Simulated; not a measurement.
Starting geometry of a relaxation: C2H9NSi (intended: SMILES C[SiH2]CN), flat 2D drawing with 0.05 A of noise.

```xyz
13

C      2.3557     0.0027     0.0167
Si     0.5387     0.0109    -0.0133
C     -1.0738     0.0299     0.0291
N     -2.8661    -0.0012     0.0394
H      2.4179    -1.1439    -0.0511
H      2.3959     1.0399    -0.0366
H      3.5475    -0.0642     0.0195
H      0.6834    -1.4940    -0.0283
H      0.6506     1.4322    -0.0439
H     -0.9938    -0.9357     0.0207
H     -1.1065     1.1886     0.0770
H     -3.2862     0.8400    -0.0165
H     -3.2632    -0.9051    -0.0126
```
Charge 0, spin multiplicity 1.

Problem. Where does a relaxation with PBE0/def2-TZVP, restricted take it?

Solution. After 28 energy evaluations the energy has fallen by 1280.2 kJ/mol and the intended bonds are there. The end point (C1): minimum.

Final geometry:
```xyz
13

C      1.6588     0.1038    -0.6542
Si     0.5428    -0.2318     0.8139
C     -1.2045     0.4298     0.5158
N     -1.9092    -0.1506    -0.6335
H      1.2605    -0.3455    -1.5675
H      1.7709     1.1778    -0.8238
H      2.6538    -0.3150    -0.4878
H      0.4470    -1.7064     1.0309
H      1.1353     0.3764     2.0421
H     -1.8132     0.2688     1.4117
H     -1.1723     1.5173     0.3874
H     -1.4047     0.0339    -1.4922
H     -1.9650    -1.1583    -0.5427
```

Another start of this set ends 2.47 kJ/mol lower at this level (same bonds; that end against this one: another conformation, C–Si–C–N torsions 173° against 61°; C1). Bonds are judged by distance (1.2 times the sum of covalent radii, 1.32 for bridging hydrogen, 1.5 where pieces are held stiffly; atoms across a flat four-ring of two O, N, S or halogen bridges, and doubly bridged s-block atoms, are not joined).

The first relaxation and Hessian took roughly 11 core-minutes.
